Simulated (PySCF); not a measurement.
This PySCF input asks for the NMR shieldings of SMILES Fc1c(F)c(F)c(F)c(F)c1F, C₆F₆; the geometry comes from PBE0-D3(BJ)/def2-SVP.

```python
import basis_set_exchange as bse
import numpy as np
from pyscf import gto, dft
from pyscf.prop import nmr

atoms = """
F    -0.454460    2.640193   -0.403664
C    -0.233266    1.354801   -0.208775
C    -1.176415    0.580426    0.464934
F    -2.290096    1.134455    0.903669
C    -0.941252   -0.777789    0.673282
F    -1.831823   -1.511731    1.312165
C     0.236648   -1.360382    0.207631
F     0.456871   -2.645772    0.403469
C     1.180261   -0.586008   -0.466428
F     2.295450   -1.137153   -0.905323
C     0.944724    0.772261   -0.674349
F     1.835415    1.507638   -1.311353
"""
names = dict.fromkeys(["F", "C"], "pcSseg-1")
basis = {el: gto.basis.parse(bse.get_basis(n, elements=[el], fmt="nwchem")) for el, n in names.items()}
mol = gto.M(atom=atoms, basis=basis, charge=0, verbose=0)
mf = dft.RKS(mol, xc="PBE0")
mf.grids.level = 2
mf.grids.alignment = dft.numint.BLKSIZE   # the property module wants whole blocks of grid points
mf.conv_tol = 1e-9
mf.kernel()

calc = nmr.RKS(mf)   # GIAO
C = mf.mo_coeff
Co = C[:, mf.mo_occ > 0]
resp = mf.gen_response(singlet=True, hermi=2)
def vind(x):   # induced exchange potential for any number of trial vectors
    d = np.einsum("pi,xij,qj->xpq", C, 2 * x.reshape(-1, C.shape[1], Co.shape[1]), Co, optimize=True)
    return np.einsum("xpq,pi,qj->xij", resp(d - d.transpose(0, 2, 1)), C, Co, optimize=True).ravel()
mo1, _ = nmr.rhf.solve_mo1(calc, with_cphf=vind)
sigma = calc.kernel(mo1)
for i, s in enumerate(sigma):   # ppm
    w = np.linalg.eigvalsh((s + s.T) / 2)
    print("%2d %-2s iso %8.1f  s11 %8.1f  s22 %8.1f  s33 %8.1f" % (i, mol.atom_pure_symbol(i), w.mean(), *w))
```

Q: What does it print?

A: 
```
 0 F  iso    349.1  s11    269.1  s22    300.2  s33    478.0
 1 C  iso     39.2  s11      0.9  s22     17.0  s33     99.6
 2 C  iso     39.2  s11      1.1  s22     17.0  s33     99.6
 3 F  iso    349.1  s11    269.3  s22    299.9  s33    478.0
 4 C  iso     39.2  s11      1.2  s22     16.9  s33     99.6
 5 F  iso    349.2  s11    269.5  s22    300.1  s33    478.0
 6 C  iso     39.2  s11      1.1  s22     16.9  s33     99.6
 7 F  iso    349.2  s11    269.2  s22    300.2  s33    478.1
 8 C  iso     39.2  s11      1.2  s22     16.9  s33     99.6
 9 F  iso    349.1  s11    269.5  s22    300.0  s33    478.0
10 C  iso     39.2  s11      1.0  s22     16.9  s33     99.6
11 F  iso    349.1  s11    269.3  s22    299.9  s33    478.0
```

These numbers come from an equivalent density-fitted implementation of the same equations, which agrees with the script to about 0.01 ppm for H and up to a few tenths of a ppm for heavy atoms, so last digits may differ.

Q: Turn these shieldings into chemical shifts. Referencing at the same level of theory: CFCl3 for 19F (σref 177.25); 13C (σref 184.41) against TMS.

A: Averaging equivalent atoms: F 0/3/5/7/9/11: -171.9; C 1/2/4/6/8/10: 145.2 ppm. Unscaled 19F shifts against computed CFCl3 carry errors that often reach 10 to 50 ppm.

Size and cost of the density-fitted run: 204 basis functions; peak memory 1.6 GiB.

Cost: the PBE0/pcSseg-1 NMR shielding run behind this (12 atoms in its input) needed 23 s of wall time on 2 threads of Intel Xeon Platinum 8581C. The host was shared with other jobs.
